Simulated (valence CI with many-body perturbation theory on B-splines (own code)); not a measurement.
# E1 line list for Rg96+

Calculated by configuration interaction combined with many-body perturbation theory (CI+MBPT): five valence electrons over a frozen Dirac-Fock core [Ne], a basis of 11 s, 11 p, 10 d, 8 f, 5 g, 2 h functions for each j, with the one-electron correlation potential Σ1 (screened to all orders), the two-electron term Σ2, the three-electron term Σ3, Breit, model QED; selected single and double excitations, second order for the rest, scaled by the run's own slope (own B-spline code, finite nucleus).

No measured spectrum was set against this ion. As an estimate, large intervals hold to a few tenths of a per cent, small ones and those within an open d or f shell to about a per cent. Among the levels kept, up to 3900 cm⁻¹ of a level comes from second order outside the variational space, and about a tenth of that is noise between levels of different J, which matters for small intervals. The start configuration was taken from a lighter ion of the sequence.

Lines 201 to 250 of 560 in falling wavelength, among levels below 58102 × 10³ cm⁻¹, chosen from the strongest by gf and those to the six lowest levels. Wavelengths and rates use the calculated energies. Electric multipoles are in the length gauge, E1 and E2 with the static RPA response of the core. Weak lines are less certain than strong ones. Lines between different terms over intervals too small for the method are left out, as are lines whose strength nearly cancels.

Levels are named by their leading jj configuration (3d3/2^4 stands for four electrons in 3d with j = 3/2), which in mixed levels can hold well under half, so a name can repeat and another be missing. Letters in brackets count levels of one name in rising energy.

| λ vac (Å) | Upper | Lower | A (s⁻¹) | S (a.u.) |
| --- | --- | --- | --- | --- |
| 3.939 | (3s 3p1/2 3p3/2^2 3d5/2) J=9/2 [c] | (3s^2 3p1/2 3p3/2 3d5/2) J=7/2 [b] | 2.42e+13 | 7.29e-03 |
| 3.937 | (3s 3p1/2^2 3p3/2 3d3/2) J=1/2 [a] | (3s^2 3p1/2^2 3d3/2) J=3/2 | 5.59e+11 | 3.37e-05 |
| 3.936 | (3s 3p1/2 3p3/2^2 3d3/2) J=5/2 [e] | (3s^2 3p1/2 3p3/2 3d3/2) J=3/2 [c] | 1.79e+13 | 3.23e-03 |
| 3.933 | (3s 3p1/2 3p3/2^2 3d3/2) J=7/2 [a] | (3s^2 3p1/2 3p3/2 3d3/2) J=5/2 [a] | 3.90e+13 | 9.36e-03 |
| 3.933 | (3s 3p1/2 3p3/2^2 3d3/2) J=7/2 [c] | (3s^2 3p1/2 3p3/2 3d3/2) J=5/2 [b] | 5.23e+13 | 1.26e-02 |
| 3.931 | (3s 3p1/2 3p3/2 3d3/2^2) J=3/2 [g] | (3s^2 3p1/2 3d3/2^2) J=3/2 | 2.18e+13 | 2.61e-03 |
| 3.931 | (3s 3p1/2 3p3/2^3) J=3/2 [a] | (3s^2 3p1/2 3p3/2^2) J=3/2 | 4.65e+13 | 5.58e-03 |
| 3.929 | (3s 3p1/2 3p3/2^2 3d5/2) J=3/2 [b] | (3s^2 3p1/2 3p3/2 3d5/2) J=5/2 [b] | 1.23e+13 | 1.47e-03 |
| 3.928 | (3s 3p1/2 3p3/2^2 3d3/2) J=9/2 | (3s^2 3p1/2 3p3/2 3d3/2) J=7/2 | 4.16e+13 | 1.24e-02 |
| 3.928 | (3s 3p1/2^2 3p3/2 3d5/2) J=7/2 [a] | (3s^2 3p1/2^2 3d5/2) J=5/2 | 1.51e+12 | 3.62e-04 |
| 3.927 | (3s 3p1/2 3p3/2^2 3d5/2) J=5/2 [d] | (3s^2 3p1/2 3p3/2 3d5/2) J=3/2 [b] | 6.62e+12 | 1.19e-03 |
| 3.925 | (3s 3p1/2 3p3/2^2 3d5/2) J=7/2 [c] | (3s^2 3p1/2 3p3/2 3d5/2) J=5/2 [b] | 2.22e+13 | 5.31e-03 |
| 3.921 | (3s 3p1/2 3p3/2^2 3d5/2) J=5/2 [a] | (3s^2 3p1/2 3p3/2 3d5/2) J=3/2 [a] | 1.97e+13 | 3.52e-03 |
| 3.921 | (3s 3p1/2 3p3/2^2 3d5/2) J=3/2 [c] | (3s^2 3p1/2 3p3/2 3d5/2) J=1/2 | 2.45e+13 | 2.92e-03 |
| 3.920 | (3p1/2^2 3p3/2^2 3d3/2) J=1/2 | (3s 3p1/2^2 3p3/2 3d3/2) J=1/2 [b] | 4.34e+13 | 2.58e-03 |
| 3.919 | (3s 3p1/2 3p3/2^2 3d5/2) J=5/2 [c] | (3s^2 3p1/2 3p3/2 3d5/2) J=5/2 [b] | 2.45e+13 | 4.36e-03 |
| 3.918 | (3s 3p1/2 3p3/2^2 3d3/2) J=1/2 [c] | (3s^2 3p1/2 3p3/2 3d3/2) J=3/2 [c] | 2.50e+13 | 1.49e-03 |
| 3.917 | (3s 3p1/2^2 3p3/2 3d5/2) J=3/2 [a] | (3s^2 3p1/2^2 3d5/2) J=5/2 | 8.33e+12 | 9.88e-04 |
| 3.916 | (3s 3p1/2 3p3/2 3d3/2^2) J=3/2 [g] | (3s^2 3p1/2 3d3/2^2) J=1/2 | 1.67e+13 | 1.98e-03 |
| 3.915 | (3s^2 3p3/2 3d3/2^2) J=3/2 [a] | (3s^2 3p1/2 3p3/2 3d3/2) J=3/2 [c] | 2.59e+13 | 3.07e-03 |
| 3.915 | (3s 3p1/2 3p3/2^2 3d5/2) J=3/2 [a] | (3s^2 3p1/2 3p3/2 3d5/2) J=5/2 [a] | 3.48e+13 | 4.13e-03 |
| 3.914 | (3s 3p1/2 3p3/2^2 3d3/2) J=3/2 [b] | (3s^2 3p1/2 3p3/2 3d3/2) J=3/2 [b] | 1.36e+13 | 1.61e-03 |
| 3.913 | (3s 3p1/2 3p3/2^2 3d5/2) J=7/2 [b] | (3s^2 3p1/2 3p3/2 3d5/2) J=5/2 [a] | 1.95e+13 | 4.60e-03 |
| 3.913 | (3s 3p1/2 3p3/2^2 3d5/2) J=5/2 [b] | (3s^2 3p1/2 3p3/2 3d5/2) J=5/2 [a] | 8.45e+12 | 1.50e-03 |
| 3.912 | (3s 3p1/2 3p3/2^2 3d3/2) J=3/2 [b] | (3s^2 3p1/2 3p3/2 3d3/2) J=1/2 [b] | 1.78e+13 | 2.10e-03 |
| 3.911 | (3s 3p1/2 3p3/2^2 3d5/2) J=5/2 [e] | (3s^2 3p1/2 3p3/2 3d5/2) J=3/2 [b] | 3.00e+13 | 5.32e-03 |
| 3.908 | (3s 3p1/2 3p3/2^2 3d5/2) J=1/2 [c] | (3s^2 3p1/2 3p3/2 3d5/2) J=1/2 | 2.20e+13 | 1.30e-03 |
| 3.908 | (3s 3p1/2 3p3/2^2 3d3/2) J=1/2 [c] | (3s^2 3p1/2 3p3/2 3d3/2) J=1/2 [c] | 6.70e+13 | 3.95e-03 |
| 3.908 | (3s 3p1/2 3p3/2^3) J=1/2 | (3s^2 3p1/2 3p3/2^2) J=1/2 | 5.03e+13 | 2.97e-03 |
| 3.907 | (3s 3p1/2 3p3/2^2 3d5/2) J=5/2 [d] | (3s^2 3p1/2 3p3/2 3d5/2) J=7/2 [b] | 1.74e+13 | 3.08e-03 |
| 3.906 | (3s 3p1/2 3p3/2^3) J=5/2 | (3s^2 3p1/2 3p3/2^2) J=5/2 | 5.46e+13 | 9.63e-03 |
| 3.905 | (3s 3p1/2 3p3/2^2 3d5/2) J=5/2 [b] | (3s^2 3p1/2 3p3/2 3d5/2) J=3/2 [a] | 9.83e+12 | 1.73e-03 |
| 3.905 | (3s 3p1/2 3p3/2^2 3d5/2) J=1/2 [c] | (3s^2 3p1/2 3p3/2 3d5/2) J=3/2 [b] | 3.15e+13 | 1.85e-03 |
| 3.904 | (3s 3p1/2 3p3/2 3d3/2^2) J=5/2 [b] | (3s 3p1/2^2 3p3/2 3d3/2) J=5/2 [b] | 2.40e+13 | 4.24e-03 |
| 3.904 | (3s 3p1/2^2 3p3/2 3d5/2) J=7/2 [b] | (3s^2 3p1/2^2 3d5/2) J=5/2 | 3.99e+13 | 9.37e-03 |
| 3.903 | (3s 3p1/2 3p3/2 3d3/2^2) J=3/2 [d] | (3s 3p1/2^2 3p3/2 3d3/2) J=5/2 [b] | 1.71e+13 | 2.01e-03 |
| 3.902 | (3s 3p1/2 3p3/2 3d3/2^2) J=5/2 [a] | (3s 3p1/2^2 3p3/2 3d3/2) J=3/2 [a] | 1.51e+13 | 2.65e-03 |
| 3.902 | (3s 3p1/2 3p3/2 3d3/2^2) J=1/2 [c] | (3s^2 3p1/2 3d3/2^2) J=1/2 | 7.22e+13 | 4.24e-03 |
| 3.900 | (3p1/2^2 3p3/2^2 3d3/2) J=7/2 | (3s^2 3p1/2 3d3/2^2) J=5/2 | 5.39e+13 | 1.26e-02 |
| 3.900 | (3s 3p1/2 3p3/2^3) J=3/2 [b] | (3s^2 3p1/2 3p3/2^2) J=1/2 | 9.47e+12 | 1.11e-03 |
| 3.900 | (3s 3p1/2 3p3/2^2 3d5/2) J=3/2 [b] | (3s^2 3p1/2 3p3/2 3d5/2) J=5/2 [a] | 2.32e+13 | 2.72e-03 |
| 3.900 | (3s^2 3p1/2 3p3/2 3d3/2) J=3/2 [a] | (3s^2 3p1/2^2 3p3/2) J=3/2 | 1.47e+13 | 1.72e-03 |
| 3.899 | (3s 3p1/2 3p3/2^2 3d5/2) J=7/2 [b] | (3s^2 3p1/2 3p3/2 3d5/2) J=9/2 | 4.33e+12 | 1.01e-03 |
| 3.899 | (3s 3p1/2 3p3/2^2 3d3/2) J=3/2 [c] | (3s^2 3p1/2 3p3/2 3d3/2) J=3/2 [b] | 3.48e+13 | 4.07e-03 |
| 3.899 | (3s 3p1/2 3p3/2^2 3d3/2) J=3/2 [b] | (3s^2 3p1/2 3p3/2 3d3/2) J=5/2 [a] | 2.12e+13 | 2.49e-03 |
| 3.898 | (3s 3p1/2 3p3/2^2 3d5/2) J=7/2 [e] | (3s^2 3p1/2 3p3/2 3d5/2) J=7/2 [b] | 4.99e+13 | 1.17e-02 |
| 3.897 | (3s 3p1/2 3p3/2 3d3/2^2) J=3/2 [c] | (3s 3p1/2^2 3p3/2 3d3/2) J=1/2 [b] | 9.39e+12 | 1.10e-03 |
| 3.896 | (3s 3p1/2 3p3/2^2 3d5/2) J=7/2 [c] | (3s^2 3p1/2 3p3/2 3d5/2) J=5/2 [a] | 1.28e+13 | 2.99e-03 |
| 3.894 | (3s 3p1/2 3p3/2 3d3/2^2) J=7/2 [b] | (3s 3p1/2^2 3p3/2 3d3/2) J=5/2 [b] | 1.68e+14 | 3.91e-02 |
| 3.894 | (3s 3p1/2^2 3p3/2 3d3/2) J=3/2 [b] | (3s^2 3p1/2^2 3d3/2) J=3/2 | 1.94e+13 | 2.26e-03 |

Timing: the run behind this took 2.6 min on one thread of Arm Neoverse V2. The host was shared with other jobs.
